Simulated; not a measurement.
Values are calculated unless marked as measured or tabulated.
Minus the highest occupied eigenvalue as an estimate of the ionisation energy, Po40+ to Po59+. The LB94 potential has the -1/r tail that LDA and GGA lack but no energy functional. Code: a radial shooting solver on a logarithmic mesh with Libxc functionals. Model: Dirac Kohn-Sham, LB94 model potential, spin-unpolarised, spherical densities, finite nucleus; open shells fill j = l - 1/2 first; Fermi nuclear charge, rms radius 5.5628 fm.

| species | configuration | HOMO | -e(HOMO) (eV) | <r> (bohr) | IE, NIST (eV) | kind |
|---|---|---|---|---|---|---|
| Po40+ | [Kr] 4d8 | 4d5/2 | 1985.3 | 0.365 | 1986 | theory |
| Po41+ | [Kr] 4d7 | 4d5/2 | 2048.5 | 0.362 | 2052 | theory |
| Po42+ | [Kr] 4d6 | 4d5/2 | 2112.3 | 0.360 | 2115 | theory |
| Po43+ | [Kr] 4d5 | 4d5/2 | 2176.8 | 0.357 | 2177 | theory |
| Po44+ | [Kr] 4d4 | 4d3/2 | 2279.5 | 0.348 | 2281 | theory |
| Po45+ | [Kr] 4d3 | 4d3/2 | 2346.4 | 0.346 | 2345 | theory |
| Po46+ | [Kr] 4d2 | 4d3/2 | 2413.9 | 0.343 | 2414 | theory |
| Po47+ | [Kr] 4d1 | 4d3/2 | 2482.1 | 0.341 | 2480 | theory |
| Po48+ | [Kr] | 4p3/2 | 2743.8 | 0.353 | 2740 | theory |
| Po49+ | [Ar] 3d10 4s2 4p5 | 4p3/2 | 2810.6 | 0.351 | 2803 | theory |
| Po50+ | [Ar] 3d10 4s2 4p4 | 4p3/2 | 2878.0 | 0.349 | 2873 | theory |
| Po51+ | [Ar] 3d10 4s2 4p3 | 4p3/2 | 2945.9 | 0.347 | 2938 | theory |
| Po52+ | [Ar] 3d10 4s2 4p2 | 4p1/2 | 3212.5 | 0.323 | 3194 | theory |
| Po53+ | [Ar] 3d10 4s2 4p1 | 4p1/2 | 3285.9 | 0.321 | 3268 | theory |
| Po54+ | [Ar] 3d10 4s2 | 4s1/2 | 3478.9 | 0.325 | 3450 | theory |
| Po55+ | [Ar] 3d10 4s1 | 4s1/2 | 3552.8 | 0.323 | 3524 | semi-emp. |
| Po56+ | [Ar] 3d10 | 3d5/2 | 5762.1 | 0.152 | 5785 | theory |
| Po57+ | [Ar] 3d9 | 3d5/2 | 5914.1 | 0.151 | 5930 | theory |
| Po58+ | [Ar] 3d8 | 3d5/2 | 6067.5 | 0.150 | 6084 | theory |
| Po59+ | [Ar] 3d7 | 3d5/2 | 6222.5 | 0.149 | 6248 | theory |

Reference values: NIST Atomic Spectra Database (exp. = measured, semi-emp. = semi-empirical, theory = theoretical value adopted there). Spin polarisation and multiplet splitting are left out.

Beside tabulated values, note that spin-unpolarised runs miss the spin-polarisation part of the exchange energy of open shells.

Timing: 20 timed runs behind this needed 0.05 to 0.08 s of wall time each (median 0.07 s), on one thread (processor not recorded).
